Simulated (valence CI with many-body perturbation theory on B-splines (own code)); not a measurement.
**E1 line list for Og CVI**

Level of theory: valence CI with perturbative core correlation (CI+MBPT): three valence electrons over a frozen Dirac-Fock core [Ne], radial functions for each j: 11 s, 11 p, 9 d, 7 f, 5 g, 2 h, 1 i, with the one-electron correlation potential Σ1 (screened to all orders), the two-electron term Σ2, the three-electron term Σ3, Breit, model QED; selected single and double excitations, second order for the rest (own B-spline code, finite nucleus).

No measured spectrum was set against this ion. As an estimate, large intervals hold to a few tenths of a per cent, small ones and those within an open d or f shell to about a per cent. The start configuration was taken from a lighter ion of the sequence.

Lines 201 to 250 of 267 in falling wavelength, among levels below 765.62 Ry, chosen from the strongest by gf and those to the six lowest levels. Wavelengths and rates use the calculated energies. Electric multipoles are in the length gauge, E1 and E2 with the static RPA response of the core. Weak lines are less certain than strong ones. Lines between different terms over intervals too small for the method are left out, as are lines whose strength nearly cancels. The highest levels of a list are the least certain.

Levels are named by their leading jj configuration (3d3/2^4 stands for four electrons in 3d with j = 3/2), which in mixed levels can hold well under half, so a name can repeat and another be missing. Letters in brackets count levels of one name in rising energy.

| λ vac (nm) | Upper | Lower | A (s⁻¹) | log gf | Branch % |
| --- | --- | --- | --- | --- | --- |
| 0.2695 | (3s 3p3/2 3d3/2) J=5/2 [b] | (3s 3p1/2 3p3/2) J=5/2 | 6.23e+13 | -0.39 | 8.1 |
| 0.2695 | (3s 3d3/2^2) J=3/2 | (3s 3p1/2 3d3/2) J=3/2 [a] | 7.13e+13 | -0.51 | 11.4 |
| 0.2694 | (3s 3d3/2^2) J=5/2 | (3p1/2^2 3p3/2) J=3/2 | 1.25e+13 | -1.09 | 1.7 |
| 0.2684 | (3s 3p3/2 3d3/2) J=3/2 [b] | (3s 3p1/2 3p3/2) J=3/2 [a] | 9.77e+12 | -1.37 | 1.5 |
| 0.2678 | (3s 3d3/2^2) J=5/2 | (3s 3p1/2 3d3/2) J=3/2 [a] | 9.81e+12 | -1.20 | 1.3 |
| 0.2676 | (3s 3p3/2 3d3/2) J=5/2 [b] | (3s 3p1/2 3p3/2) J=3/2 [a] | 2.13e+12 | -1.86 | 0.3 |
| 0.2666 | (3s 3p3/2 3d3/2) J=1/2 [b] | (3s 3p1/2 3p3/2) J=3/2 [a] | 3.41e+11 | -3.14 | 0.0 |
| 0.2430 | (3p1/2 3p3/2 3d3/2) J=5/2 [a] | (3s^2 3p3/2) J=3/2 | 4.78e+10 | -3.59 | 0.0 |
| 0.2423 | (3p1/2 3p3/2 3d3/2) J=3/2 [a] | (3s^2 3p3/2) J=3/2 | 5.42e+09 | -4.72 | 0.0 |
| 0.2405 | (3p1/2 3d3/2^2) J=5/2 | (3s 3p1/2 3p3/2) J=3/2 [b] | 3.45e+11 | -2.75 | 0.5 |
| 0.2403 | (3p1/2^2 3d3/2) J=3/2 | (3s^2 3p1/2) J=1/2 | 2.65e+11 | -3.04 | 36.5 |
| 0.2394 | (3s 3p3/2 3d5/2) J=5/2 [a] | (3s 3p1/2 3p3/2) J=3/2 [b] | 4.64e+11 | -2.62 | 0.8 |
| 0.2393 | (3p1/2 3p3/2 3d3/2) J=3/2 [b] | (3s^2 3p3/2) J=3/2 | 1.54e+11 | -3.28 | 0.0 |
| 0.2393 | (3p1/2 3p3/2 3d3/2) J=5/2 [b] | (3s^2 3p3/2) J=3/2 | 4.01e+11 | -2.69 | 0.1 |
| 0.2390 | (3p1/2 3d3/2^2) J=5/2 | (3s 3p1/2 3p3/2) J=5/2 | 4.02e+10 | -3.69 | 0.1 |
| 0.2389 | (3p1/2 3p3/2 3d3/2) J=1/2 [b] | (3s^2 3p3/2) J=3/2 | 1.83e+11 | -3.50 | 0.1 |
| 0.2383 | (3s 3p3/2 3d5/2) J=3/2 [a] | (3s 3p1/2 3p3/2) J=3/2 [b] | 7.29e+11 | -2.61 | 1.8 |
| 0.2379 | (3s 3p3/2 3d5/2) J=5/2 [a] | (3s 3p1/2 3p3/2) J=5/2 | 1.14e+12 | -2.24 | 2.1 |
| 0.2374 | (3p1/2 3d3/2^2) J=5/2 | (3s 3p1/2 3p3/2) J=3/2 [a] | 3.13e+10 | -3.80 | 0.0 |
| 0.2373 | (3s 3p3/2 3d5/2) J=7/2 [a] | (3s 3p1/2 3p3/2) J=5/2 | 7.57e+11 | -2.29 | 7.1 |
| 0.2371 | (3s 3p1/2 3d5/2) J=3/2 | (3s 3p1/2^2) J=1/2 | 3.09e+12 | -1.98 | 36.8 |
| 0.2370 | (3s 3d3/2^2) J=3/2 | (3s^2 3p3/2) J=3/2 | 7.63e+10 | -3.59 | 0.0 |
| 0.2368 | (3s 3p3/2 3d5/2) J=3/2 [a] | (3s 3p1/2 3p3/2) J=5/2 | 2.10e+10 | -4.15 | 0.1 |
| 0.2365 | (3s 3p3/2 3d5/2) J=1/2 | (3s 3p1/2 3p3/2) J=3/2 [b] | 9.32e+11 | -2.81 | 1.4 |
| 0.2364 | (3p1/2 3d3/2^2) J=1/2 | (3s 3p1/2 3p3/2) J=3/2 [b] | 7.33e+10 | -3.91 | 0.0 |
| 0.2364 | (3s 3p3/2 3d5/2) J=5/2 [a] | (3s 3p1/2 3p3/2) J=3/2 [a] | 8.61e+09 | -4.36 | 0.0 |
| 0.2361 | (3p1/2 3d3/2^2) J=3/2 | (3s 3p1/2 3p3/2) J=3/2 [b] | 1.85e+11 | -3.21 | 0.0 |
| 0.2356 | (3s 3d3/2^2) J=5/2 | (3s^2 3p3/2) J=3/2 | 1.07e+11 | -3.27 | 0.0 |
| 0.2356 | (3s 3p3/2 3d5/2) J=7/2 [b] | (3s 3p1/2 3p3/2) J=5/2 | 1.06e+12 | -2.15 | 0.3 |
| 0.2355 | (3s 3p3/2 3d5/2) J=5/2 [b] | (3s 3p1/2 3p3/2) J=3/2 [b] | 7.66e+11 | -2.42 | 0.2 |
| 0.2353 | (3s 3p3/2 3d5/2) J=3/2 [a] | (3s 3p1/2 3p3/2) J=3/2 [a] | 4.86e+11 | -2.79 | 1.2 |
| 0.2347 | (3p1/2 3d3/2^2) J=3/2 | (3s 3p1/2 3p3/2) J=5/2 | 4.54e+09 | -4.82 | 0.0 |
| 0.2342 | (3s 3p3/2 3d5/2) J=3/2 [b] | (3s 3p1/2 3p3/2) J=5/2 | 6.20e+11 | -2.69 | 0.2 |
| 0.2340 | (3s 3d3/2^2) J=1/2 | (3s^2 3p3/2) J=3/2 | 5.06e+09 | -5.08 | 0.0 |
| 0.2340 | (3s 3p3/2 3d5/2) J=5/2 [b] | (3s 3p1/2 3p3/2) J=5/2 | 2.67e+11 | -2.88 | 0.1 |
| 0.2332 | (3p1/2 3d3/2^2) J=3/2 | (3s 3p1/2 3p3/2) J=3/2 [a] | 2.68e+09 | -5.06 | 0.0 |
| 0.2327 | (3s 3p3/2 3d5/2) J=3/2 [b] | (3s 3p1/2 3p3/2) J=3/2 [a] | 1.93e+10 | -4.20 | 0.0 |
| 0.2325 | (3s 3p3/2 3d5/2) J=5/2 [b] | (3s 3p1/2 3p3/2) J=3/2 [a] | 1.92e+11 | -3.03 | 0.1 |
| 0.2121 | (3p1/2 3p3/2 3d5/2) J=5/2 [a] | (3s^2 3p3/2) J=3/2 | 2.01e+09 | -5.09 | 0.0 |
| 0.2106 | (3p1/2 3p3/2 3d5/2) J=1/2 | (3s^2 3p3/2) J=3/2 | 6.07e+09 | -5.09 | 0.0 |
| 0.2105 | (3p1/2 3d3/2 3d5/2) J=3/2 | (3s 3p1/2 3p3/2) J=3/2 [b] | 4.02e+09 | -4.97 | 0.0 |
| 0.2099 | (3p1/2 3d3/2 3d5/2) J=7/2 | (3s 3p1/2 3p3/2) J=5/2 | 2.23e+10 | -3.93 | 0.4 |
| 0.2097 | (3s 3d3/2 3d5/2) J=5/2 [a] | (3s^2 3p3/2) J=3/2 | 1.98e+09 | -5.11 | 0.0 |
| 0.2093 | (3p1/2 3d3/2 3d5/2) J=3/2 | (3s 3p1/2 3p3/2) J=5/2 | 8.27e+09 | -4.66 | 0.1 |
| 0.2085 | (3p1/2 3d3/2 3d5/2) J=5/2 [a] | (3s 3p1/2 3p3/2) J=3/2 [a] | 1.60e+10 | -4.20 | 0.1 |
| 0.2082 | (3p1/2 3d3/2 3d5/2) J=5/2 [b] | (3s 3p1/2 3p3/2) J=3/2 [b] | 7.55e+09 | -4.53 | 0.0 |
| 0.2081 | (3p1/2 3d3/2 3d5/2) J=3/2 | (3s 3p1/2 3p3/2) J=3/2 [a] | 8.96e+09 | -4.63 | 0.1 |
| 0.2080 | (3s 3d3/2 3d5/2) J=5/2 [b] | (3s^2 3p3/2) J=3/2 | 2.07e+10 | -4.09 | 0.0 |
| 0.2078 | (3p1/2 3d3/2 3d5/2) J=1/2 | (3s 3p1/2 3p3/2) J=3/2 [a] | 4.11e+10 | -4.27 | 0.7 |
| 0.2074 | (3s 3d3/2 3d5/2) J=3/2 [b] | (3s^2 3p3/2) J=3/2 | 1.92e+10 | -4.30 | 0.0 |

Timing: the run behind this needed 1.8 min of wall time on one thread of Arm Neoverse V1. The host was shared with other jobs, which can slow a run.
